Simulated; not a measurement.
Reaction (ligand exchange at a B–S bond): `SB(Cl)Cl` + `CCO` → `CCOB(Cl)Cl` + H₂S

Program: an electronic-structure code. Geometries: PBE0-D4/def2-TZVP. ΔE: electronic, gas phase. CCSD(T)/CBS is the MP2 limit (def2-TZVPP, def2-QZVPP) plus CCSD(T) − MP2 in def2-TZVPP, frozen cores. This one scheme is used for every species. DFT in def2-TZVPP. B3LYP here is the variant with VWN-RPA as its local correlation; programs differ in this. HSE06 is defined as in plane-wave codes. Each species was taken in one conformer, which may not be the lowest.

```
             level  ΔE (kcal/mol)  difference from CCSD(T)/CBS
       LDA (SPW92)          -16.3                          0.6
            PBE-D4          -14.3                          2.6
         revPBE-D4          -13.9                          3.0
           BLYP-D4          -16.8                          0.1
         r2SCAN-D4          -16.2                          0.7
            B97M-V          -16.9                          0.0
           PBE0-D4          -15.2                          1.7
          B3LYP-D4          -17.5                         -0.6
        r2SCAN0-D4          -16.6                          0.3
          HSE06-D4          -15.1                          1.8
          BHLYP-D4          -18.6                         -1.7
      CAM-B3LYP-D4          -19.0                         -2.1
           ωB97X-V          -17.3                         -0.4
           ωB97M-V          -17.6                         -0.7
            B2PLYP          -17.1                         -0.2
          PBE-QIDH          -15.9                          1.0
               PBE          -13.8                          3.1
            revPBE          -12.8                          4.1
              BLYP          -16.0                          0.9
            r2SCAN          -15.9                          1.0
              PBE0          -14.7                          2.2
             B3LYP          -16.9                          0.0
           r2SCANh          -16.1                          0.8
             HSE06          -14.6                          2.3
             BHLYP          -18.3                         -1.4
         CAM-B3LYP          -18.5                         -1.6
           LC-ωPBE          -16.4                          0.5
       HF/def2-SVP          -21.5                         -4.6
      MP2/def2-SVP          -19.3                         -2.4
     CCSD/def2-SVP          -20.0                         -3.1
     HF/def2-TZVPP          -19.9                         -3.0
    MP2/def2-TZVPP          -16.5                          0.4
SCS-MP2/def2-TZVPP          -17.2                         -0.3
   CCSD/def2-TZVPP          -18.0                         -1.1
CCSD(T)/def2-TZVPP          -17.5                         -0.6
     HF/def2-QZVPP          -20.2                         -3.3
    MP2/def2-QZVPP          -16.3                          0.6
      HF/CBS(def2)          -20.2                         -3.3
     MP2/CBS(def2)          -15.9                          1.0
    CCSD/CBS(def2)          -17.4                         -0.5
       CCSD(T)/CBS          -16.9                            0
```

Largest T1 diagnostic among the species: 0.012.

In def2-TZVPP, CCSD(T) changes the Hartree–Fock value by +2.4 kcal/mol (the triples alone add +0.5 kcal/mol) and MP2 changes it by +3.4 kcal/mol. At CCSD(T), def2-SVP lies −2.9 kcal/mol from the extrapolated value and def2-TZVPP −0.6 kcal/mol.

CCSD(T)/CBS has its own doubt, a few kJ/mol and more with outer-core shells, so smaller differences from it don't rank the levels.

Wall-clock times of runs on species here (3 to 11 atoms): BLYP-D4/def2-TZVPP single point (4 runs), 0.2 to 11 s each; PBE0-D4/def2-TZVPP single point (4 runs), 0.25 to 39 s each; r2SCAN-D4/def2-TZVPP single point (4 runs), 0.45 to 38 s each; wB97M-V/def2-TZVPP single point (4 runs), 0.7 to 67 s each; LC-wPBE/def2-TZVPP single point (2 runs), 1.4 to 23 s each; BHLYP-D4/def2-TZVPP single point (4 runs), 1.7 to 98 s each. They ran on 2 to 4 threads of Arm Neoverse V1 (where recorded). Some hosts were shared, so the times are rough. The program was a development build.
